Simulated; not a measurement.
Species: La+. Configuration: [Xe] 5d2. Calculated with a radial shooting solver on a logarithmic mesh with Libxc functionals: scalar-relativistic Kohn-Sham, SOGGA, spin-polarised, spherical densities, finite nucleus; open shells are filled with parallel spins first (spin-orbit coupling, left out, can overturn this in heavy ions); Fermi nuclear charge, rms radius 4.855 fm.

Local quantities along the radius. ELF = 1/(1 + alpha^2) is the electron localisation function; alpha = (tau - tau_W)/tau_unif compares the Pauli kinetic energy density with that of the uniform gas (summed over spins); r v_xc is r times the local exchange-correlation potential of spin up (hartree bohr); -r V(r) is the screened charge that the Kohn-Sham potential of spin up presents (atomic units); s = |grad rho|/(2 (3 pi^2)^(1/3) rho^(4/3)) is the reduced gradient. tau is taken from the large components.

r (bohr),ELF,alpha,r v_xc,-r V(r),s
0.0008791,0.999,0.02389,-0.08227,56.77,0.8631
0.001182,0.999,0.02392,-0.09476,56.67,0.7442
0.001589,0.999,0.02461,-0.1127,56.54,0.6574
0.002137,0.999,0.02618,-0.1369,56.37,0.5964
0.002872,0.999,0.02903,-0.1681,56.14,0.5565
0.003862,0.999,0.03388,-0.2072,55.84,0.5344
0.005192,0.998,0.04216,-0.2543,55.43,0.5289
0.006981,0.997,0.05691,-0.3088,54.89,0.5398
0.009386,0.993,0.08520,-0.3680,54.18,0.5685
0.01262,0.979,0.1450,-0.4266,53.26,0.6167
0.01697,0.925,0.2850,-0.4770,52.09,0.6800
0.02281,0.720,0.6239,-0.5119,50.60,0.7252
0.03067,0.399,1.228,-0.5356,48.76,0.6462
0.04123,0.341,1.390,-0.5902,46.50,0.4016
0.05543,0.576,0.8584,-0.7221,43.82,0.2809
0.07453,0.746,0.5835,-0.8485,40.65,0.3643
0.1002,0.623,0.7778,-0.8953,36.99,0.4944
0.1347,0.339,1.397,-0.8928,32.90,0.4097
0.1811,0.513,0.9734,-1.047,28.57,0.2162
0.2435,0.756,0.5684,-1.199,24.15,0.3680
0.3274,0.533,0.9352,-1.103,19.84,0.6583
0.4402,0.212,1.928,-0.9697,15.72,0.3504
0.5918,0.710,0.6394,-1.232,12.06,0.2462
0.7957,0.687,0.6753,-1.241,8.790,0.5730
1.07,0.279,1.609,-1.011,6.178,0.7104
1.438,0.508,0.9838,-1.055,4.390,0.4455
1.934,0.750,0.5767,-1.100,3.143,0.6892
2.6,0.475,1.050,-0.9537,2.323,1.175
3.495,0.155,2.336,-0.7187,1.825,1.799
4.699,0.048,4.464,-0.4941,1.517,2.857
6.318,0.008,10.91,-0.4071,1.410,5.842
8.495,0.000,47.77,-0.2222,1.222,17.00

On this mesh the ELF has minima near r = 0.035, 0.13, 0.44, 1.1 bohr, which separate the shells, and maxima near 0.075 (0.75), 0.24 (0.76), 0.68 (0.77), 1.9 (0.75).

The run behind this took 0.33 s (wall time) on one thread of Arm Neoverse N1. The host was shared, so the time is rough.
